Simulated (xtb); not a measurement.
xtb input (GFN2-xTB):

```bash
xtb mol.xyz --gfn 2 --ohess tight --chrg 0 --uhf 0
```
mol.xyz:
```
2

Y     -0.97908834    -0.68541576    -0.80228615
Br     0.91736210     0.69631986     0.83898891
```

From its output:

```
-4- optimizer_ancopt: Could not relax/optimize structure
-3- optimizer_relax: SCF not converged, aborting...
-2- xtb_calculator_singlepoint: Electronic structure method terminated
-1- scf: Self consistent charge iterator did not converge
########################################################################
```

The run did not converge; its last values are not results.
